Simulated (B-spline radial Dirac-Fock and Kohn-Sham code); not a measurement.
# No⁶¹⁺: scattering cross sections and density moments

System: the No⁶¹⁺ ion, configuration 1s2 2s2 2p6 3s2 3p6 3d10 4s2 4p6 4d5.

Calculated with a B-spline atomic structure program, using Dirac-Fock densities.

* Sum of ⟨r⟩: 6.045 bohr
* Sum of ⟨r²⟩: 1.377 bohr²
* Sum of ⟨1/r⟩: 827.24 per bohr
* Langevin diamagnetic susceptibility: -1.09 × 10⁻⁶ cm³/mol
* Lamb shielding (α²/3)Σ⟨1/r⟩: 14680 ppm

Coherent scattering is the Thomson cross section weighted by f₀², without anomalous dispersion; incoherent scattering is Klein-Nishina weighted by S. The Lamb formula is the non-relativistic shielding expression. Electron correlation is left out. A dash stands where the photon energy is too low for the impulse approximation behind that column.

```csv
hν (keV),coherent (b),incoherent (b),incoherent per electron (b)
1,1116,–,–
2,1111,–,–
8.0478,1012,–,–
20,680.1,–,–
30,471.6,6.863,0.167
50,263.4,10.02,0.244
100,96.89,13.03,0.318
1000,1.692,8.386,0.205
```

Incoherent scattering overtakes coherent scattering between 100 and 1000 keV.
